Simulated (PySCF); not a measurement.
A species of formula C6H8O2S has this rotational fingerprint, computed with PBE0/pcSseg-1 in PySCF (dipole) on a GFN2-xTB geometry, gas phase:

```
Rotational constants : A = 2155, B = 1366, C = 1059 MHz
Dipole components    : |μa| = 0.95 D, |μb| = 1.44 D, |μc| = 2.94 D
Inertial defect      : -127.22 u·Å²
κ                    : -0.44
```

Question: Which structure is it? (One computed conformer of each.)
A. `[CH3:1][CH2:2][C:3]1=[CH:4][S:5](=[O:6])(=[O:7])[CH:8]=[CH:9]1` with C1–C2–C3–C4 107°
B. `[O:1]=[CH:2][O:3]/[CH:4]=[C:5]1/[CH2:6][CH2:7][CH2:8][S:9]1` with O1–C2–O3–C4 0°, C2–O3–C4–C5 179°, C4–C5–C6–C7 154°, C5–C6–C7–C8 43°, C6–C7–C8–S9 -42°, C7–C8–S9–C5 24°
C. `[CH3:1][S:2](=[O:3])(=[O:4])[C:5]1=[CH:6][CH2:7][CH:8]=[CH:9]1` with C1–S2–C5–C6 -104°
D. `[CH:1]#[C:2][CH2:3]/[CH:4]=[CH:5]\[S:6]([CH3:7])(=[O:8])=[O:9]` with C2–C3–C4–C5 -99°, C4–C5–S6–C7 76°
E. `[CH3:1][S@@:2](=[O:3])[C@H:4]1[CH2:5][CH:6]=[CH:7][C:8]1=[O:9]` with C1–S2–C4–C5 -174°, S2–C4–C5–C6 104°, C4–C5–C6–C7 8°, C6–C7–C8–O9 174°, S2–C4–C8–C7 -102°
F. `[CH3:1][C@@:2]1([C:3](=[O:4])[OH:5])[CH2:6][CH2:7][C:8]1=[S:9]` with C1–C2–C3–O4 142°, C2–C3–O5–H -177°

Answer: E. It is C[S@@](=O)[C@H]1CC=CC1=O, an asymmetric top, point group C1. The candidates at the same level (rigid rotor, commonest isotopes):

```
                  SMILES  A (MHz)  B (MHz)  C (MHz)  μa (D)  μb (D)  μc (D)  Δ (u·Å²)  point group                        rotor
C[S@@](=O)[C@H]1CC=CC1=O     2155     1366     1059    0.95    1.44    2.94   -127.22           C1               asymmetric top
   C[C@@]1(C(=O)O)CCC1=S     1784     1261     1059    0.88    0.76    1.37   -206.73           C1               asymmetric top
         O=CO/C=C1/CCCS1     3836    713.4    614.0    3.38    0.44    0.10    -17.09           C1  near-prolate asymmetric top
     CS(=O)(=O)C1=CCC=C1     2959     1004    915.9    4.01    0.51    3.55   -122.46           C1  near-prolate asymmetric top
     CCC1=CS(=O)(=O)C=C1     3363    882.0    857.1    5.49    1.41    0.43   -133.64           C1  near-prolate asymmetric top
     C#CC/C=C\S(C)(=O)=O     2654    941.6    856.2    3.93    0.46    2.41   -136.86           C1  near-prolate asymmetric top
```

`CS(=O)(=O)C1=CCC=C1` has A 37 % too high; `O=CO/C=C1/CCCS1` has A 78 % too high; `C#CC/C=C\S(C)(=O)=O` has B 31 % too low; `CCC1=CS(=O)(=O)C=C1` has A 56 % too high; `C[C@@]1(C(=O)O)CCC1=S` has A 17 % too low. No structure here is proved a minimum.

Run times: 6 timed runs behind this (PBE0/pcSseg-1 NMR shielding; inputs of 17 atoms) took 26 s to 2.3 min of wall time each (median 37 s), on one thread of Arm Neoverse V1 or Intel Xeon at 2.5 GHz (where recorded). Some hosts were shared, so the times are rough.
